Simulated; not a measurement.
Sc V, 17 electrons, occupied as [Ne] 3s1 3p5 4f1 (not the ground configuration). Calculated with a radial shooting solver on a logarithmic mesh with Libxc functionals: scalar-relativistic Kohn-Sham, SCAN, spin-unpolarised, spherical densities, finite nucleus; meta-GGA in the generalised Kohn-Sham scheme; Fermi nuclear charge, rms radius 3.5459 fm.

Normalised radial functions P(r) = r R(r), r in bohr:

r	1s	3s	4f
0.005348	0.9251	0.1050	0.0000
0.006963	1.1609	0.1315	0.0000
0.00914	1.4511	0.1640	0.0000
0.0119	1.7778	0.2001	0.0000
0.01562	2.1519	0.2406	0.0000
0.02034	2.5311	0.2795	0.0000
0.0267	2.9005	0.3132	0.0000
0.03477	3.1837	0.3298	0.0000
0.04563	3.3256	0.3166	0.0000
0.05942	3.2480	0.2584	0.0000
0.07799	2.9025	0.1372	0.0001
0.1016	2.3293	-0.0437	0.0002
0.1333	1.6032	-0.2732	0.0004
0.1736	0.9267	-0.4829	0.0011
0.2278	0.4146	-0.5907	0.0026
0.2967	0.1399	-0.4938	0.0061
0.3894	0.0304	-0.1421	0.0136
0.5071	0.0041	0.3744	0.0285
0.6656	0.0003	0.8839	0.0580
0.8736	0.0000	1.1206	0.1092
1.138	0.0000	0.9863	0.1862
1.493	0.0000	0.6098	0.2961
1.944	0.0000	0.2607	0.4302
2.552	0.0000	0.0682	0.5544
3.323	0.0000	0.0107	0.5796
4.362	0.0000	0.0008	0.4553
5.68	0.0000	0.0000	0.2440
7.455	0.0000	0.0000	0.0759
9.707	0.0000	0.0000	0.0129

1s: eigenvalue -4491.8 eV, 0 radial nodes, <r> = 0.0731 bohr, 90 % of the charge inside 0.130 bohr. 3s: eigenvalue -119.16 eV, 2 radial nodes at r = 0.0959, 0.421 bohr, <r> = 1.01 bohr, 90 % of the charge inside 1.49 bohr. 4f: eigenvalue -18.613 eV, 0 radial nodes, <r> = 3.45 bohr, 90 % of the charge inside 5.05 bohr.

Run time: the calculation behind this needed 0.12 s of wall time on one thread (processor not recorded).
